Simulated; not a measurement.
Reaction (ligand exchange at a B–C bond): `BCO` + `OB[SiH3]` → `BOB[SiH3]` + CH₃OH

Isolated molecules relaxed with PBE0-D4/def2-TZVP; ΔE leaves out vibrations. CBS: MP2 limit from def2 TZ/QZ plus the TZ coupled-cluster correction, frozen cores. This one scheme is used for every species. Functionals use def2-TZVPP. One conformer a species, not always the lowest. Close contacts that the SMILES don't draw, and that count in the energies: O···B 1.68 Å in `BCO`.

`BCO`:

Cartesian coordinates in Å:
```
B 0.081 0.737 -0.503
C 0.088 -0.781 -0.185
O -0.657 0.034 0.828
H -0.752 1.192 -1.227
H 1.014 1.399 -0.144
H 0.939 -1.283 0.267
H -0.621 -1.471 -0.631
H -0.093 0.171 1.595
```

`OB[SiH3]`:

```xyz
8

O    -1.113   -0.373   -1.409
B    -0.048    0.223   -0.830
Si    0.334   -0.108    1.133
H    -1.216   -0.159   -2.341
H     0.657    0.941   -1.495
H     0.334    1.190    1.868
H     1.697   -0.694    1.286
H    -0.645   -1.019    1.787
```

`BOB[SiH3]`:

Z-matrix (Å, degrees):
```
Si
B 1 2.028
H 1 1.491 2 109.1
H 1 1.491 2 109.1 3 -116.7
H 1 1.487 2 113.8 3 121.6
O 2 1.368 1 120.4 3 -121.4
H 2 1.204 1 121.5 3 58.6
B 6 1.368 2 124.7 1 -179.9
H 8 1.199 6 119.5 2 -0.2
H 8 1.195 6 117.3 2 179.9
```

CH₃OH:

Z-matrix (Å, degrees):
```
C
O 1 1.409
H 1 1.097 2 112.4
H 1 1.090 2 107.0 3 -118.5
H 1 1.097 2 112.4 3 123.0
H 2 0.959 1 108.5 3 -61.6
```

| level | ΔE (kJ/mol) |
| --- | --- |
| LDA (SPW92) | -71.1 |
| PBE-QIDH | -101.4 |

(1) What does CCSD(T)/CBS give? (An estimate is asked.)

Largest T1 diagnostic among the species: 0.014.

Answers

(1) Computed: -106.2 kJ/mol. The listed levels differ from it by 35.1, 4.8 kJ/mol.

From PBE to PBE0 (25 % exact exchange), in def2-TZVPP and without D4, ΔE moves by −10.8 kJ/mol. Leaving LDA and LC-ωPBE aside and taking each functional with its dispersion term where it has one, the values, not all of them listed here, spread over 40.1 kJ/mol, from BHLYP-D4 to PBE-D4. LDA lies +13.4 kJ/mol from PBE without D4. In def2-TZVPP, CCSD(T) changes the Hartree–Fock value by +49.4 kJ/mol (the triples alone add +6.8 kJ/mol) and MP2 changes it by +51.0 kJ/mol.

CCSD(T)/CBS has its own doubt, a few kJ/mol and more with outer-core shells, so smaller differences from it don't rank the levels.

Wall-clock times of runs on species here (6 to 10 atoms): PBE-D4/def2-TZVPP single point (4 runs), 1.4 to 2.9 s each; PBE0-D4/def2-TZVPP single point (4 runs), 1.2 to 3.2 s each; BHLYP-D4/def2-TZVPP single point (4 runs), 1.3 to 3.2 s each; PBE0-D4/def2-TZVP relaxation (4 runs), 6 to 62 s each; CCSD(T)/def2-TZVPP single point (4 runs), 6.5 to 78 s each; PBE0-D4/def2-TZVP vibrational analysis (4 runs), 29 s to 2.1 min each. They ran on 2 threads of Arm Neoverse V1 or Arm Neoverse V2 (where recorded). Some hosts were shared, and the program was a development build.
